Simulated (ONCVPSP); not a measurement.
**Pseudopotential generation for tellurium: ONCV, PBEsol, scalar-relativistic.**

tellurium (Te), optimised norm-conserving Vanderbilt (ONCV), made with ONCVPSP 4.0.1 (PBEsol, scalar-relativistic). Core [Kr] 4d10, reference 5s2 5p4. Waves: 5s: rc 1.50 bohr, ncon 4, nbas 8, qcut 3.4 1/bohr, 1 projector; 5p: rc 1.85 bohr, ncon 4, nbas 7, qcut 4.5 1/bohr, 2 projectors, debl 2.2 Ha; d scattering state at 0.07 Ha: rc 1.40 bohr, ncon 4, nbas 8, qcut 7.5 1/bohr, 3 projectors, debl 0.6 Ha. Local part: polynomial inside 1.15 bohr (lpopt 5, dvloc0 4 Ha). Core correction: polynomial model core, fcfact 0.7.

All-electron outer shells of the reference configuration (PBEsol, scalar-relativistic, ld1.x):

| shell | level (eV) | outermost node (bohr) | outermost maximum (bohr) |
| --- | --- | --- | --- |
| 4p | -114.23 | 0.38 | 0.74 |
| 4d | -41.59 | 0.36 | 0.81 |
| 5s | -15.15 | 0.91 | 1.80 |
| 5p | -5.97 | 1.00 | 2.17 |

Problem. Does the generator finish with these settings?

Solution. No. ONCVPSP 4.0.1 stopped with "optimize: ERROR ps0norm > uunorm, code will stop": the continuity conditions at rc already need more norm inside rc than the all-electron wave has, so norm conservation cannot be met. It happened in the s channel.

Cost: the ONCVPSP run behind this lasted 0.29 s of wall time on one thread (processor not recorded).
